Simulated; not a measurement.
Results of a calculation; reference values are marked as such.
Db, 105 electrons, occupied as [Rn] 5f14 6d3 7s2 (the NIST ground configuration). Code: a radial shooting solver on a logarithmic mesh with Libxc functionals. Model: Dirac Kohn-Sham, Slater X-alpha with alpha = 0.822, spin-unpolarised, spherical densities, finite nucleus; open shells fill j = l - 1/2 first; Fermi nuclear charge, rms radius 5.96 fm (estimated from 0.836 A^(1/3) + 0.57 fm).

Normalised radial functions P(r) = r R(r) (large component), r in bohr:

```
   r/bohr * 6s1/2 (the largest magnitude, 1.14, reaches the edge; | marks zero)
 0.002325                             |   *
 0.002706                             |   *
 0.003176                             |   *
 0.003727                             |   *
 0.004373                             |   *
 0.005091                             |   *
 0.005975                             |  *
 0.007011                             |  *
 0.008228                             | *
 0.009579                             |*
  0.01124                             *
  0.01319                            *|
  0.01548                           * |
  0.01817                         *   |
  0.02115                        *    |
  0.02482                        *    |
  0.02912                       *     |
  0.03418                        *    |
  0.03979                         *   |
  0.04669                            *|
  0.05479                             | *
   0.0643                             |    *
  0.07485                             |      *
  0.08784                             |       *
   0.1031                             |      *
    0.121                             |  *
   0.1408                          *  |
   0.1653                     *       |
   0.1939                  *          |
   0.2276                    *        |
   0.2649                         *   |
   0.3109                             |    *
   0.3649                             |            *
   0.4282                             |               *
   0.5025                             |           *
    0.585                             | *
   0.6865                  *          |
   0.8056        *                    |
   0.9453  *                          |
    1.101  *                          |
    1.291      *                      |
    1.516             *               |
    1.779                   *         |
     2.07                       *     |
     2.43                          *  |
    2.851                            *|
    3.346                             *
    3.895                             *
    4.571                             *
    5.364                             *
    6.295                             *
    7.329                             *
      8.6                             *
    10.09                             *
```

6s1/2: eigenvalue -84.366 eV, 5 radial nodes at r = 0.0118, 0.0506, 0.131, 0.285, 0.601 bohr, <r> = 1.11 bohr, 90 % of the charge inside 1.57 bohr.

Timing: the calculation behind this needed 0.22 s of wall time on one thread (processor not recorded).
